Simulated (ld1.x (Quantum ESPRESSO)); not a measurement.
LDA (PZ) TM dataset for cerium (Ce), scalar-relativistic all-electron reference.

```
Element                 : Ce (Z = 58)
Generator               : ld1.x (Quantum ESPRESSO) 7.5
Type                    : norm-conserving Troullier–Martins (Kleinman–Bylander form)
Functional              : LDA (PZ)
Relativity              : scalar-relativistic
Frozen core             : [Kr] 4d10
Valence charge          : 12
Reference configuration : 4f1 5s2 5p6 5d1 6s2 6p0
Partial waves           : 5p (bound): rc 1.70 bohr; 5d (bound): rc 3.40 bohr; 4f (bound): rc 1.15 bohr; 5s (bound): rc 2.50 bohr
Local potential         : the s channel
Core correction         : Bessel-smoothed model core, default radius (core density twice the valence density)
```

Occupied shells without a wave of their own: 6s. They enter only through the test configuration that unscreens the potential, and ld1.x also counts them in the model core charge.

All-electron outer shells of the reference configuration (LDA (PZ), scalar-relativistic, ld1.x):

| shell | level (eV) | outermost node (bohr) | outermost maximum (bohr) |
| --- | --- | --- | --- |
| 4p | -210.63 | 0.33 | 0.62 |
| 4d | -110.44 | 0.31 | 0.66 |
| 5s | -40.72 | 0.75 | 1.37 |
| 5p | -23.30 | 0.81 | 1.53 |
| 4f | -5.61 | – | 0.71 |
| 6s | -3.89 | 1.81 | 3.68 |
| 5d | -3.18 | 0.92 | 2.18 |
| 6p | -1.41 | 2.15 | 4.90 |

(1) Does the generator finish with these settings?

Answers

(1) No. ld1.x (Quantum ESPRESSO) 7.5 stopped with "run_pseudo: Errors in PS-KS equation": the pseudo-atom solver did not find the valence states with the expected number of nodes, which is the usual sign of a ghost state. Before that it printed "Warning: n=4, l=3 expected 0 nodes, found 1".

Run time: the run behind this lasted 2.2 s of wall time on one thread (processor not recorded).
